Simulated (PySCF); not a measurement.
Level of theory: B3LYP-D3(BJ)/def2-TZVP // B3LYP-D3(BJ)/def2-SVP run with PySCF. Gas-phase values, no solvent. One relaxed conformer stands for a flexible species; it need not be the lowest. B3LYP has the VWN-RPA correlation part, as in Gaussian. Delta-SCF ions had no search for a lower state. Excitations are Tamm–Dancoff values on a coarser integration grid. The basis has no diffuse functions, so Rydberg states are missing or too high.

Reference species (SMILES): `[C@@H](CC[SiH3])(C)C(F)(F)F` (C–C–C–C torsion -64°, C–C–C–Si torsion -177°) (neutral, multiplicity 1).

```json
{
  "S1 oscillator strength": "0.088",
  "vertical ionisation energy (Delta-SCF)": "10.62 eV",
  "S1–T1 gap (TDA)": "0.49 eV"
}
```

After one change: the S1 oscillator strength drops by 0.042; the vertical ionisation energy (Delta-SCF) goes up by 0.20 eV; the S1–T1 gap (TDA) rises by 0.08 eV.

Task: What was changed between the two runs? The new species is one of these.
A. `C[C@@H]([SiH3])CCC(F)(F)F` (Si–C–C–C torsion -63°, C–C–C–C torsion -176°)
B. `CCC[C@@H]([SiH3])C(F)(F)F` (C–C–C–C torsion 176°, C–C–C–Si torsion 59°)
C. `CC[C@@](C)([SiH3])C(F)(F)F` (C–C–C–Si torsion 56°)
D. `FC(F)(F)CCCC[SiH3]`

Result: B, `CCC[C@@H]([SiH3])C(F)(F)F` (C–C–C–C torsion 176°, C–C–C–Si torsion 59°)
